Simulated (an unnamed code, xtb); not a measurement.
System: SnH₃ (charge +1, singlet). SMILES: [SnH3+]

Atoms: Sn1, H2, H3, H4. Bonds: Sn1-H2, Sn1-H3, Sn1-H4.

Optimised bond lengths (Å) and angles (degrees) at several levels: GFN1-xTB with xtb; GFN2-xTB with xtb; r2SCAN/def2-TZVP with the unnamed code.

| coordinate | GFN1-xTB | GFN2-xTB | r2SCAN/def2-TZVP |
|---|---|---|---|
| Sn1-H2 | 1.662 | 1.734 | 1.685 |
| H2-Sn1-H3 | 120.0 | 120.0 | 120.0 |
